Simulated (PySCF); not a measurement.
Isomers C4H9NO2Si2:

A. `O[Si@H](O[SiH3])n1cccc1`
B. SMILES O1N=CC(CO[SiH3])=C1[SiH3]
C. `O([C@H](C=C)O[SiH2]C#N)[SiH3]`

Spectrum 1. ¹³C{¹H} NMR (computed): δ 124.0 (CH), 117.5 (CH).

Spectrum 2. ¹³C{¹H} NMR (computed): δ 146.3 (CH), 127.1 (C), 124.6 (CH2), 100.8 (CH).

Spectrum 3. ¹³C{¹H} NMR (computed): δ 171.1 (C), 148.8 (CH), 136.5 (C), 64.3 (CH2).

[PySCF: geometry from GFN2-xTB; NMR shieldings at PBE0/pcSseg-1/GIAO; in vacuum; one computed conformer; fast rotation and ring inversion assumed for equivalent nuclei; relativity neglected]

Chemical shifts δ = σref − σ; TMS for ¹³C (186.93 ppm), all at this level. Shifts are as computed. Against solution values, carbons near 30 ppm lie about +3 ppm off and those near 130 ppm about +5 ppm. Of 1211 compounds with measured shifts, 218 miss one by over three times the rms of a fit or turn the order of signals round; such compounds aren't used in these exercises.

Problem. Match each spectrum to its structure.

Solution. 1–A, 2–C, 3–B.

- Spectrum 1 (A): 2 ¹³C signals; δC 124.0 is an aromatic CH next to a ring nitrogen; δC 117.5 is an aromatic CH.
- Spectrum 2 (C): 4 ¹³C signals; δC 146.3 is an alkene CH; δC 127.1 is a nitrile carbon.
- Spectrum 3 (B): 4 ¹³C signals; δC 148.8 is an aromatic CH next to a ring nitrogen; δC 64.3 is an sp3 CH2 bonded to O, on an aromatic ring.

Timing: 3 timed runs behind this (PBE0/pcSseg-1 NMR shielding; inputs of 18 atoms) took 30 to 75 s of wall time each, on one thread of various Arm Neoverse and Intel Xeon processors. The hosts were shared with other jobs.
